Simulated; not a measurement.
`O[Si](F)(Cl)[TeH]` + `CNC=[Se]` → `CN[Si](O)(F)Cl` + `[Se]=C[TeH]`  (redistribution)

Program: an electronic-structure code. Geometries: PBE0-D4/def2-TZVP. ΔE: electronic, gas phase. CCSD(T)/CBS is the MP2 limit (def2-TZVPP, def2-QZVPP) plus CCSD(T) − MP2 in def2-TZVPP, frozen cores. DFT in def2-TZVPP. B3LYP here is the variant with VWN-RPA as its local correlation; programs differ in this. def2 core potentials past Kr. For Se, Te outer-core shells are correlated without core-valence functions, which leaves a few kJ/mol of doubt a bond. Scalar relativity is left out up to krypton. Each species was taken in one conformer, which may not be the lowest.

`O[Si](F)(Cl)[TeH]`:

```xyz
7

O    -1.518    0.216   -0.879
Si    0.004    0.320   -0.326
F     0.435    1.812   -0.617
Cl    1.286   -0.879   -1.363
Te    0.064   -0.207    2.089
H    -1.936   -0.647   -0.890
H     1.665   -0.615    1.986
```

`CNC=[Se]`:

Z-matrix (Å, degrees):
```
C
N 1 1.441
H 1 1.093 2 110.3
H 1 1.093 2 110.4 3 118.6
H 1 1.089 2 108.9 3 -120.7
C 2 1.326 1 123.7 3 -59.2
H 2 1.007 1 118.1 3 120.8
Se 6 1.786 2 126.2 1 0.0
H 6 1.089 2 113.2 1 -180.0
```

`CN[Si](O)(F)Cl`:

```xyz
11

C    -1.335    0.778    0.037
N    -0.495   -0.297    0.529
Si    0.962   -0.758   -0.187
O     2.026    0.465   -0.267
F     1.502   -1.968    0.686
Cl    0.819   -1.420   -2.107
H    -0.717    1.526   -0.463
H    -2.087    0.436   -0.683
H    -1.849    1.279    0.862
H    -0.992   -1.002    1.050
H     2.167    0.960    0.543
```

`[Se]=C[TeH]`:

Cartesian coordinates in Å:
```
Se 0.287 -2.249 0.378
C 0.313 -0.519 0.081
Te -1.357 0.676 -0.082
H 1.251 0.020 -0.035
H -0.493 2.073 -0.342
```

(1) Is it downhill or uphill in electronic energy at CCSD(T)/CBS, and by how much? (Best estimate.)

(2) What do these levels give: PBE-D4, r2SCAN-D4, B3LYP-D4, ωB97X-V, r2SCAN, PBE0, MP2/def2-TZVPP, SCS-MP2/def2-TZVPP, CCSD/def2-TZVPP, CCSD(T)/def2-TZVPP, HF/CBS(def2), CCSD/CBS(def2)? (An estimate is asked.)

Largest T1 diagnostic among the species: 0.016.

Results:

(1) The program gave: Uphill: ΔE = +31.4 kJ/mol.

(2) Computed: PBE-D4 50.1, r2SCAN-D4 44.2, B3LYP-D4 39.9, ωB97X-V 48.2, r2SCAN 44.3, PBE0 52.1, MP2/def2-TZVPP 28.8, SCS-MP2/def2-TZVPP 24.4, CCSD/def2-TZVPP 28.4, CCSD(T)/def2-TZVPP 26.9, HF/CBS(def2) 42.5, CCSD/CBS(def2) 32.9 kJ/mol.

In def2-TZVPP, CCSD(T) changes the Hartree–Fock value by −16.9 kJ/mol (the triples alone add −1.5 kJ/mol) and MP2 changes it by −15.0 kJ/mol.

Wall times of runs on species here (5 to 11 atoms): PBE-D4/def2-TZVPP single point (4 runs), 1.9 to 4.2 s each; B3LYP-D4/def2-TZVPP single point (4 runs), 3.1 to 8.5 s each; r2SCAN-D4/def2-TZVPP single point (4 runs), 3.1 to 7 s each; MP2/def2-QZVPP single point (4 runs), 17 to 23 s each; PBE0-D4/def2-TZVP relaxation (4 runs), 15 s to 2.3 min each; PBE0-D4/def2-TZVP vibrational analysis (2 runs), 64 s to 3.1 min each. They ran on 2 to 4 threads of various Arm Neoverse and Intel Xeon processors. The hosts were shared, and the program was a development build.
